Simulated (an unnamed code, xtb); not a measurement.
Two isomers of C4H8FNSi2

Structure I: `N#C[Si@@H]1CCC[Si@H]1F`, a singlet. Structure II: `N#C/C=C\C[Si@H](F)[SiH3]`, a singlet. Both are isolated molecules in the gas phase, relaxed with B3LYP-D3(BJ)/def2-SVP; each stands in its lowest conformer found.

Question: Estimate E(II) − E(I) at the level CCSD(T)/def2-SVP + ΔMP2/def2-TZVPP.

Answer: Calculated at CCSD(T)/def2-SVP + ΔMP2/def2-TZVPP: E(II) − E(I) = +28.0 kcal/mol, so structure I lies lower.

Level by level:

```csv
level,geometry,E(II) − E(I) (kcal/mol),departure from the last row (kcal/mol),"job, with rough time for the two"
GFN2-xTB,GFN2-xTB,+4.8,−23.2,optimisation
HF/STO-3G,GFN2-xTB,+62.0,+34.1,"single point, 1.4 s"
r2SCAN-D4/def2-SVP,GFN2-xTB,+27.1,−0.8,"single point, 7.5 s"
B3LYP-D3(BJ)/def2-SVP,B3LYP-D3(BJ)/def2-SVP,+23.5,−4.5,"optimisation, 3.1 min"
HF/def2-SVP,B3LYP-D3(BJ)/def2-SVP,+24.3,−3.7,part of the CCSD(T) run
MP2/def2-SVP,B3LYP-D3(BJ)/def2-SVP,+28.4,+0.4,part of the CCSD(T) run
CCSD(T)/def2-SVP,B3LYP-D3(BJ)/def2-SVP,+25.5,−2.5,single point
CCSD(T)/def2-SVP + ΔMP2/def2-TZVPP,B3LYP-D3(BJ)/def2-SVP,+28.0,,"single point, 3.8 min"
```

As drawn, II has 1 C=C, 2 Si–H in place of 2 C–Si, 2 C–H. Structure I has a 5-membered ring, II no ring.

None of the levels shown reverses the order. The largest departure from CCSD(T)/def2-SVP + ΔMP2/def2-TZVPP is that of HF/STO-3G, 34.1 kcal/mol. The last row adds to CCSD(T) the change of the MP2 difference between the two basis sets, here +2.5 kcal/mol.

With thermal terms from frequencies at re-optimised GFN2-xTB minima (ideal gas, soft modes damped towards free rotors, one conformer each, 298.15 K, 1 atm): on the last row, ΔE + ΔZPE = +22.9, ΔH = +23.7, ΔG = +21.6 kcal/mol.

The correlated steps freeze 16 core orbitals. Programs: unnamed code, xtb 6.7.1; the last row on 2 threads of Intel(R) Xeon(R) Processor @ 2.70GHz on a shared host.
